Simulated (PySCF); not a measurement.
C$_{2}$H$_{6}$NO (SMILES CC([NH3+])=O), charge +1, singlet, at a GFN2-xTB geometry; MP2/3-21G (PySCF).

This input is right and runs as meant.

Input for PySCF:
```python
from pyscf import gto, scf, mp

mol = gto.M(
    atom='''
O 
C  1 1.164041
N  2 1.614294 1 114.721653
C  2 1.460476 1 134.787430 3 179.268913
H  3 1.026554 2 112.202052 1 135.061000
H  4 1.089764 2 109.141775 1 15.572835
H  4 1.087964 6 109.680539 2 -124.040556
H  4 1.092290 7 107.909615 6 116.758055
H  3 1.030253 5 109.704895 2 120.165389
H  3 1.027530 5 108.684266 9 118.065144
''',
    basis='3-21g',
    charge=1,
    verbose=4,
)

mf = scf.RHF(mol)
mf.kernel()

pt = mp.MP2(mf)
pt.kernel()
print('E(MP2) = %.10f' % pt.e_tot)
```

It converges to -207.56682 Eh.

Edit:
```diff
-pt = mp.MP2(mf)
+pt = mp.MP2(mf, frozen=8)
 pt.kernel()
```

What happens when this is run?

frozen was given the number of core electrons, but PySCF counts orbitals, so valence orbitals are frozen along with the 1s cores. The run ends without an error, but with the wrong result: -207.38556 Eh against -207.56682 Eh for the correct input (113.7 kcal/mol). Signs: MP2 correlation energy -0.2451 Eh in place of -0.4264 Eh.

Edit:
```diff
     charge=1,
+    max_memory=4,
 )
```

What happens when this is run?

max_memory was typed in GB, but PySCF reads MB. The program accepts it and gives the same energy as the correct input, -207.56682 Eh, so here the slip does no harm.

Edit:
```diff
 N  2 1.614294 1 114.721653
-C  2 1.460476 1 134.787430 3 179.268913
+C  2 134.787430 1 1.460476 3 179.268913
 H  3 1.026554 2 112.202052 1 135.061000
```

Predict the outcome of the edited job.

Distance and angle are swapped in row 4. The run doesn't converge: `SCF not converged.`.

Edit:
```diff
 N  2 1.614294 1 114.721653
-C  2 1.460476 1 134.787430 3 179.268913
+C  2 1.460476 1 2.352484 3 179.268913
 H  3 1.026554 2 112.202052 1 135.061000
```

What happens when this is run?

The angle in row 4 of the Z-matrix is in radians. The run ends without an error, but with the wrong result: -185.73807 Eh against -207.56682 Eh for the correct input (21.83 Eh). Signs: nuclear repulsion 207.40 Eh in place of 128.03 Eh; MP2 correlation energy -0.3489 Eh in place of -0.4264 Eh.
